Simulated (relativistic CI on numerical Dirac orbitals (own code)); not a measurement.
Electric-dipole transitions in Cf IV

Method of calculation: Dirac-Coulomb-Breit CI, KLI orbitals optimised for each configuration, QED by a radiative potential, valence Slater integrals scaled by 0.85, P86 correlation energy added to each configuration (own radial code, finite nucleus).

Configuration list (outside the closed core [Xe] 4f14 5d10 6s2): 5f⁹6p⁶, 5f⁸6p⁶6d, 5f⁸6p⁶7s, 5f⁸6p⁶7p, 5f¹¹6p⁴, 5f¹⁰6p⁵, 5f⁸6p⁶8s, 5f⁷6p⁶7s², 5f⁸6p⁶9s. Levels of other configurations are missing.

```tsv
λ vac (nm)	Lower	Upper	A (s⁻¹)	log gf	S velocity/length
113.57	5f⁹6p⁶ ⁶H°15/2 [1]	5f⁸6p⁶6d ⁶I17/2 [392]	1.63e+08	-0.25	0.74
113.73	5f⁹6p⁶ ⁶H°15/2 [1]	5f⁸6p⁶6d ⁴I13/2 [389]	7.99e+07	-0.66	0.73
114.15	5f⁹6p⁶ ⁶H°15/2 [1]	5f⁸6p⁶6d ⁶I17/2 [384]	2.38e+08	-0.08	0.79
114.43	5f⁹6p⁶ ⁶H°15/2 [1]	5f⁸6p⁶6d ⁴I15/2 [379]	3.62e+07	-0.94	0.86
114.69	5f⁹6p⁶ ⁶H°15/2 [1]	5f⁸6p⁶6d ⁶H15/2 [374]	4.94e+07	-0.81	0.92
115.22	5f⁹6p⁶ ⁶H°15/2 [1]	5f⁸6p⁶6d ⁴I15/2 [368]	1.77e+07	-1.25	1.13
115.86	5f⁹6p⁶ ⁶H°15/2 [1]	5f⁸6p⁶6d ⁴K17/2 [362]	1.21e+08	-0.36	0.85
116.59	5f⁹6p⁶ ⁶H°15/2 [1]	5f⁸6p⁶6d ⁶H15/2 [355]	1.18e+08	-0.42	0.92
117.33	5f⁹6p⁶ ⁶H°15/2 [1]	5f⁸6p⁶6d ⁶L15/2 [346]	3.03e+07	-1.00	0.92
118.05	5f⁹6p⁶ ⁶H°15/2 [1]	5f⁸6p⁶6d ⁴K17/2 [341]	1.00e+08	-0.42	0.88
118.64	5f⁹6p⁶ ⁶H°15/2 [1]	5f⁸6p⁶6d ⁶G13/2 [334]	7.80e+07	-0.64	0.93
119.35	5f⁹6p⁶ ⁶H°15/2 [1]	5f⁸6p⁶6d ⁶K17/2 [331]	1.34e+08	-0.29	0.92
120.20	5f⁹6p⁶ ⁶H°15/2 [1]	5f⁸6p⁶6d ⁶K15/2 [320]	1.70e+07	-1.23	0.94
122.67	5f⁹6p⁶ ⁶H°15/2 [1]	5f⁸6p⁶6d ⁶N17/2 [297]	1.70e+07	-1.16	0.98
123.68	5f⁹6p⁶ ⁶F°11/2 [3]	5f⁸6p⁶6d ⁴I13/2 [389]	3.67e+07	-0.93	0.94
126.04	5f⁹6p⁶ ⁶H°15/2 [1]	5f⁸6p⁶6d ⁴K17/2 [274]	4.54e+07	-0.71	1.13
129.88	5f⁹6p⁶ ⁶H°15/2 [1]	5f⁸6p⁶6d ⁶K17/2 [247]	1.13e+07	-1.29	1.19
132.72	5f⁹6p⁶ ⁶H°13/2 [4]	5f⁸6p⁶6d ⁶I15/2 [323]	4.20e+07	-0.75	1.12
133.26	5f⁹6p⁶ ⁶H°13/2 [4]	5f⁸6p⁶6d ⁶G11/2 [316]	2.16e+07	-1.16	1.10
139.71	5f⁹6p⁶ ⁶H°15/2 [1]	5f⁸6p⁶6d ⁶H13/2 [200]	3.77e+07	-0.81	1.26
140.46	5f⁹6p⁶ ²K°15/2 [11]	5f⁸6p⁶6d ⁴I15/2 [368]	2.41e+07	-0.94	1.03
143.38	5f⁹6p⁶ ⁶H°15/2 [1]	5f⁸6p⁶6d ⁶H13/2 [186]	1.64e+07	-1.15	1.23
146.22	5f⁹6p⁶ ⁶H°15/2 [1]	5f⁸6p⁶6d ⁸H15/2 [183]	1.44e+07	-1.13	1.19
146.96	5f⁹6p⁶ ⁶F°11/2 [3]	5f⁸6p⁶6d ⁶D9/2 [232]	2.49e+07	-1.09	1.20
153.53	5f⁹6p⁶ ⁶H°15/2 [1]	5f⁸6p⁶6d ⁸G13/2 [168]	2.18e+07	-0.97	1.25
157.45	5f⁹6p⁶ ⁶H°11/2 [5]	5f⁸6p⁶6d ⁶G9/2 [233]	1.94e+07	-1.14	1.56
161.41	5f⁹6p⁶ ⁶H°15/2 [1]	5f⁸6p⁶6d ⁶H15/2 [151]	8.93e+06	-1.25	1.12
161.57	5f⁹6p⁶ ⁶H°13/2 [4]	5f⁸6p⁶6d ⁶G11/2 [187]	1.63e+07	-1.12	1.49
164.56	5f⁹6p⁶ ⁴F°9/2 [2]	5f⁸6p⁶6d ⁶F9/2 [175]	1.98e+07	-1.09	1.31
174.50	5f⁹6p⁶ ⁶F°11/2 [3]	5f⁸6p⁶6d ⁶F11/2 [164]	1.99e+07	-0.96	1.77
```

Terms are leading LS components. Brackets give the number of a level in order of energy, since labels repeat. The list gives strong lines, with weight on those to low levels, among the lowest 400 of 7873 levels, so that lines to higher ones, which can be the strongest, are missing, and without lines across small gaps between configurations, and without 52 lines that miss the measured interval by over 3.5 %, start from a term whose rates miss tabulated ones by over 60 %, have gauges far apart or, lacking measured levels, span too small a gap for the errors found; lines with a level outside our table were not tested and can miss by more. Levels whose partners in the same complex of configurations lie outside the list can be far off, and so can their lines. Rates are taken at the computed energies, electric ones in the length gauge. A velocity-to-length ratio far from 1 marks an uncertain rate.

For a near-neutral ion this model can misplace configurations by up to about 10,000 cm⁻¹ (more where the count of f electrons changes) and terms by 10 to 25 % of their spread. Rates follow the energies as ν³ (E1, M1) or ν⁵ (E2), so they and the lifetimes can be off by large factors. The fine structure of a lone outer electron comes out too small, for d and f at times inverted, and misplaced configurations move strength between like terms.

LS names give the leading component of a level, which can be under half, so a name can repeat, a term be missing and a line seem to break the LS rules.

The run behind this needed 14 s (wall time) on one thread (processor not recorded).
